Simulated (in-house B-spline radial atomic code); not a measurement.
Ionisation energies with and without relativity, with size and susceptibility from the Dirac run. Dirac energy differences include first-order Breit, QED and recoil terms. NIST's values go from ground level to ground level; the uncertainty of those that are theory runs from under 0.1 % in few-electron ions to several per cent in heavy many-electron ones. Computed with a B-spline radial code for spherical atoms: non-relativistic Hartree-Fock and Dirac-Hartree-Fock, averages of the configuration (point nuclei without relativity, finite nuclei with it).

| ion | configuration | configuration after | ionisation non-relativistic (eV) | ionisation Dirac Breit and QED (eV) | tabulated value (eV) | tabulated kind | radius at density 0.001 (bohr) | diamagnetic susceptibility (10⁻⁶ cm³/mol) |
| --- | --- | --- | --- | --- | --- | --- | --- | --- |
| Be3+ | 1s1 | bare | 217.69 | 217.72 | 217.7186 | tabulated theory | 1.24 | -0.14842 |
| Al3+ | [He] 2s2 2p6 | [He] 2s2 2p5 | 118.57 | 118.54 | 119.9924 | measured | 1.948 | -2.8725 |
| Mn3+ | [Ar] 3d4 | [Ar] 3d3 | 49.21 | 48.94 | 51.21 | semi-empirical | 2.721 | -10.412 |
| Se3+ | [Ar] 3d10 4s2 4p1 | [Ar] 3d10 4s2 | 41.72 | 41.81 | 42.947 | measured | 3.303 | -14.768 |
| Pm3+ | [Xe] 4f4 | [Xe] 4f3 | 42.00 | 37.77 | 41.17 | semi-empirical | 3.347 | -29.15 |
| Hg3+ | [Xe] 4f14 5d9 | [Xe] 4f14 5d8 | ? | ? | ? | measured | ? | ? |
| Pb3+ | [Xe] 4f14 5d10 6s1 | [Xe] 4f14 5d10 | 35.88 | 40.51 | 42.33256 | measured | 3.402 | -31.236 |
| Rn3+ | [Xe] 4f14 5d10 6s2 6p3 | [Xe] 4f14 5d10 6s2 6p2 | 38.03 | 39.04 | 36.9 | tabulated theory | 3.802 | -38.722 |
| Ac3+ | [Xe] 4f14 5d10 6s2 6p6 | [Xe] 4f14 5d10 6s2 6p5 | ? | ? | ? | semi-empirical | ? | ? |
| No3+ | [Rn] 5f13 | [Rn] 5f12 | ? | ? | ? | semi-empirical | ? | ? |
| Sg3+ | [Rn] 5f14 6d3 | [Rn] 5f14 6d2 | 35.24 | 33.22 | 35.5 | semi-empirical | 3.649 | -40.794 |
| Bh3+ | [Rn] 5f14 6d4 | [Rn] 5f14 6d3 | 37.08 | 34.98 | 37.3 | semi-empirical | 3.653 | -41.555 |
| Hs3+ | [Rn] 5f14 6d4 7s1 | [Rn] 5f14 6d4 | - | 36.05 | 37.7 | semi-empirical | 3.798 | -43.816 |

Q: Fill in the row of Hg3+.

A: ionisation non-relativistic (eV): 49.65; ionisation Dirac Breit and QED (eV): 48.15; tabulated value (eV): 48.55; radius at density 0.001 (bohr): 3.215; diamagnetic susceptibility (10⁻⁶ cm³/mol): -29.517.

Q: Fill in the row of Ac3+.

A: ionisation non-relativistic (eV): 45.05; ionisation Dirac Breit and QED (eV): 46.35; tabulated value (eV): 44.8; radius at density 0.001 (bohr): 3.705; diamagnetic susceptibility (10⁻⁶ cm³/mol): -41.409.

Q: Fill in the row of No3+.

A: ionisation non-relativistic (eV): 52.57; ionisation Dirac Breit and QED (eV): 41.73; tabulated value (eV): 41.5; radius at density 0.001 (bohr): 3.237; diamagnetic susceptibility (10⁻⁶ cm³/mol): -36.98.

Cost: 49 timed runs behind this needed 0.01 to 2.4 s of wall time each (median 0.18 s), on one thread (processor not recorded).
